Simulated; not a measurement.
## Two structures, one formula

The two ends of one reaction step of C₂H₄BrCl, closed shell (PBE0-D4/def2-TZVP).

A:

Br1  (-1.924, -1.125, -0.069)
C2  (-0.030, -0.677, 0.015)
H3  (0.425, -1.250, -0.788)
Cl4  (0.682, -1.266, 1.524)
C5  (0.171, 0.805, -0.140)
H6  (1.240, 1.029, -0.125)
H7  (-0.250, 1.139, -1.090)
H8  (-0.314, 1.346, 0.673)
(Å)

B:

```
8
angstrom
Br -2.9234 0.1079 0.7340
C 0.7806 -0.6310 -0.2218
H 0.6341 -1.2980 -1.0623
Cl 1.1839 -1.4532 1.2289
C 0.6552 0.6841 -0.3060
H 0.8145 1.3327 0.5465
H 0.4026 1.1350 -1.2582
H -1.5474 0.1226 0.3389
```

Basis: def2-TZVPP; cores frozen in the correlated methods. Filled d shells of the heavier atoms are correlated. The def2 sets are not built for correlating such inner shells, so the correlated values are less sure here. B3LYP uses VWN-RPA correlation.

Problem. Which structure is lower at CCSD(T), and by how much? (An estimate is asked for; the value comes from the calculation.)

Solution. By the calculation: A, by 0.777 eV (electronic energy, against the other). By their contacts, A is C₂H₄BrCl (CC(Cl)Br) and B is a complex of C₂H₃Cl (C=CCl) + HBr.

All methods give the same order:

```
      method  E(B) − E(A) (eV)
       SPW92             1.002
      PBE-D4             0.795
     BLYP-D4             0.616
   r2SCAN-D4             0.822
      B97M-V             0.763
     PBE0-D4             0.887
    B3LYP-D4             0.703
  r2SCAN0-D4             0.890
    BHLYP-D4             0.802
CAM-B3LYP-D4             0.762
     wB97X-V             0.898
     wB97M-V             0.820
      B2PLYP             0.735
    PBE-QIDH             0.951
  RPA on PBE             0.783
          HF             0.657
         MP2             0.884
        CCSD             0.777
     CCSD(T)             0.777
```

No T1 diagnostic of these runs exceeds 0.009.

For scale, one of the runs: CCSD(T)/def2-TZVPP, 208 basis functions, launched by `dft run in.yaml --threads 4 --pin off --events-out ev --progress --plain --max-ram 9574MiB`. Time: 75 s of wall clock on 4 CPU threads of a Oxide Virtual Turin-like; the host was shared. Peak host memory: 2.8 GiB.
